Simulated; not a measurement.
## Nudged elastic band run: BClH₅OP

Input file:

```yaml
crystal:
  periodic: [false, false, false]
  atoms:
    - { symbol: B, position_ang: [0.055556, -0.451303, 0.068171] }
    - { symbol: O, position_ang: [-0.162286, -0.803281, 1.366814] }
    - { symbol: H, position_ang: [-1.094291, -0.632307, 1.609871] }
    - { symbol: Cl, position_ang: [1.68774, -0.695418, -0.582568] }
    - { symbol: H, position_ang: [-0.798106, 0.00042, -0.651722] }
    - { symbol: P, position_ang: [0.819441, 3.131833, 1.217774] }
    - { symbol: H, position_ang: [1.952251, 2.282892, 0.978012] }
    - { symbol: H, position_ang: [0.190582, 2.747287, -0.017121] }
    - { symbol: H, position_ang: [0.135616, 2.108577, 1.959068] }
basis:
  gaussian: { orbitals: "6-31G*" }
hamiltonian:
  xc: revpbe
  dispersion: d4
neb:
  order_check: false
  images: 5
  f_tol: 0.05
  max_iterations: 60
  initial_path: linear
  final_atoms:
    - { symbol: B, position_ang: [0.41312572, 0.42248848, 0.17862034] }
    - { symbol: O, position_ang: [-0.42093786, -0.29606611, 1.54145072] }
    - { symbol: H, position_ang: [-1.27127536, 0.19106745, 1.64049232] }
    - { symbol: Cl, position_ang: [1.91214041, -0.62057986, 0.06744995] }
    - { symbol: H, position_ang: [-0.41192058, 0.24454396, -0.683805] }
    - { symbol: P, position_ang: [0.78327336, 2.25981573, 0.84026446] }
    - { symbol: H, position_ang: [1.86690682, 2.56341241, -0.04039531] }
    - { symbol: H, position_ang: [-0.1970445, 2.97127786, 0.06873469] }
    - { symbol: H, position_ang: [0.112235, -0.04725991, 2.33548683] }
```

Run as:

```bash
$ dft run input.yaml --threads 1 --pin off --max-ram 2048MiB --backend cpu --events-out ev --progress --plain --runs-dir out
```

Output, in part (warnings, iteration lines, the closing report on the highest movable image, with atoms numbered from 0):

```
NEB end point (image 0): max|allowed force component| = 2.912e-2 eV/Å (the criterion of neb.relax_end_points is 1.000e-2)
NEB end point (image 6): max|allowed force component| = 2.892e-2 eV/Å (the criterion of neb.relax_end_points is 1.000e-2)
NEB iter   1: max|band force component| = 6.745e0 eV/Å  barrier→ = 3.6508 eV  barrier← = 2.7392 eV  Δτ_max = 0.2000 Å  (186 SCF iters)
NEB iter   2: max|band force component| = 3.188e0 eV/Å  barrier→ = 2.1974 eV  barrier← = 1.2858 eV  Δτ_max = 0.2000 Å  (170 SCF iters)
NEB iter   3: max|band force component| = 3.012e0 eV/Å  barrier→ = 1.8526 eV  barrier← = 0.9410 eV  Δτ_max = 0.0988 Å  (161 SCF iters)
NEB iter   4: max|band force component| = 6.755e-1 eV/Å  barrier→ = 1.5560 eV  barrier← = 0.6443 eV  Δτ_max = 0.0984 Å  (144 SCF iters)
NEB iter   5: max|band force component| = 5.221e-1 eV/Å  barrier→ = 1.4329 eV  barrier← = 0.5213 eV  Δτ_max = 0.0931 Å  (142 SCF iters)
NEB iter   6: max|band force component| = 1.439e0 eV/Å  barrier→ = 1.4969 eV  barrier← = 0.5853 eV  CI = image 3  Δτ_max = 0.2000 Å  (141 SCF iters)
NEB iter   7: max|band force component| = 6.229e-1 eV/Å  barrier→ = 1.9052 eV  barrier← = 0.9936 eV  CI = image 3  Δτ_max = 0.1481 Å  (147 SCF iters)
NEB iter   8: max|band force component| = 3.938e-1 eV/Å  barrier→ = 1.9087 eV  barrier← = 0.9971 eV  CI = image 3  Δτ_max = 0.0807 Å  (143 SCF iters)
NEB iter   9: max|band force component| = 1.390e-1 eV/Å  barrier→ = 1.8837 eV  barrier← = 0.9721 eV  CI = image 3  Δτ_max = 0.0300 Å  (142 SCF iters)
NEB iter  10: max|band force component| = 1.320e-1 eV/Å  barrier→ = 1.8809 eV  barrier← = 0.9693 eV  CI = image 3  Δτ_max = 0.0676 Å  (139 SCF iters)
NEB iter  11: max|band force component| = 2.450e-1 eV/Å  barrier→ = 1.8780 eV  barrier← = 0.9664 eV  CI = image 3  Δτ_max = 0.0337 Å  (142 SCF iters)
NEB iter  12: max|band force component| = 8.192e-2 eV/Å  barrier→ = 1.8764 eV  barrier← = 0.9648 eV  CI = image 3  Δτ_max = 0.0678 Å  (144 SCF iters)
NEB iter  13: max|band force component| = 5.789e-2 eV/Å  barrier→ = 1.8741 eV  barrier← = 0.9625 eV  CI = image 3  Δτ_max = 0.0674 Å  (142 SCF iters)
NEB iter  14: max|band force component| = 1.376e-1 eV/Å  barrier→ = 1.8720 eV  barrier← = 0.9604 eV  CI = image 3  Δτ_max = 0.0338 Å  (141 SCF iters)
NEB iter  15: max|band force component| = 6.245e-2 eV/Å  barrier→ = 1.8712 eV  barrier← = 0.9596 eV  CI = image 3  Δτ_max = 0.0675 Å  (143 SCF iters)
NEB iter  16: max|band force component| = 1.228e-1 eV/Å  barrier→ = 1.8703 eV  barrier← = 0.9586 eV  CI = image 3  Δτ_max = 0.0337 Å  (141 SCF iters)
NEB iter  17: max|band force component| = 8.881e-2 eV/Å  barrier→ = 1.8697 eV  barrier← = 0.9581 eV  CI = image 3  Δτ_max = 0.0337 Å  (141 SCF iters)
NEB iter  18: max|band force component| = 2.569e-1 eV/Å  barrier→ = 1.8694 eV  barrier← = 0.9578 eV  CI = image 3  Δτ_max = 0.0170 Å  (145 SCF iters)
NEB iter  19: max|band force component| = 6.426e-2 eV/Å  barrier→ = 1.8693 eV  barrier← = 0.9577 eV  CI = image 3  Δτ_max = 0.0338 Å  (138 SCF iters)
NEB iter  20: max|band force component| = 2.734e-2 eV/Å  barrier→ = 1.8693 eV  barrier← = 0.9577 eV  CI = image 3  Δτ_max = 0.0000 Å  (265 SCF iters)
Total energy: -24610.52410115 eV, -904.4200791048 hartree
Atom 0 at     0.216827     0.203332     0.353246 Å, force     0.000996     0.008394     0.007075 eV/Å
Atom 1 at    -0.287149    -0.109942     1.793036 Å, force    -0.005583     0.002238    -0.006365 eV/Å
Atom 2 at    -1.259260    -0.243146     1.746733 Å, force     0.001730    -0.004171     0.002811 eV/Å
Atom 3 at     1.685050    -0.739302    -0.081237 Å, force     0.002004    -0.005697    -0.001533 eV/Å
Atom 4 at    -0.663874     0.278497    -0.463541 Å, force    -0.000820    -0.001209    -0.000045 eV/Å
Atom 5 at     0.707210     2.422816     0.834185 Å, force    -0.002208    -0.001194     0.000125 eV/Å
Atom 6 at     2.084209     2.127211     0.641807 Å, force    -0.000938     0.000097     0.000585 eV/Å
Atom 7 at     0.329253     2.604204    -0.525376 Å, force     0.000080     0.000069     0.000747 eV/Å
Atom 8 at    -0.025762     1.145029     1.649445 Å, force     0.004739     0.001474    -0.003401 eV/Å
Dipole moment:    -0.482056     0.173824     0.108377 e Å
```

The run converged. Neighbouring images differ by up to 1.4 eV, so the band resolves the path poorly. Another band between the same ends (5 images) ends at a top of the same energy, where a vibrational analysis finds 1 clearly imaginary mode. The orbitals stay closed-shell, which can raise the energy where a bond breaks towards radicals; this wasn't checked here.

Final band (atoms are numbered from 1 in the order of the input):

| image | path coordinate (Å) | energy (eV) | P6–H9 (Å) | B1–P6 (Å) | O2–H9 (Å) |
| --- | --- | --- | --- | --- | --- |
| 0 | 0.00 | 0.00 | 1.44 | 3.84 | 2.99 |
| 1 | 0.68 | 0.03 | 1.44 | 3.49 | 2.55 |
| 2 | 1.36 | 0.49 | 1.46 | 2.92 | 1.93 |
| 3 | 2.04 | 1.87 | 1.68 | 2.32 | 1.29 |
| 4 | 2.86 | 0.96 | 2.32 | 1.99 | 1.00 |
| 5 | 3.67 | 0.92 | 2.59 | 1.99 | 0.99 |
| 6 | 4.48 | 0.91 | 2.83 | 1.99 | 0.99 |

Run time: 4.8 min on 1 thread of Arm Neoverse V1, on a shared host, peak memory 0.12 GiB.
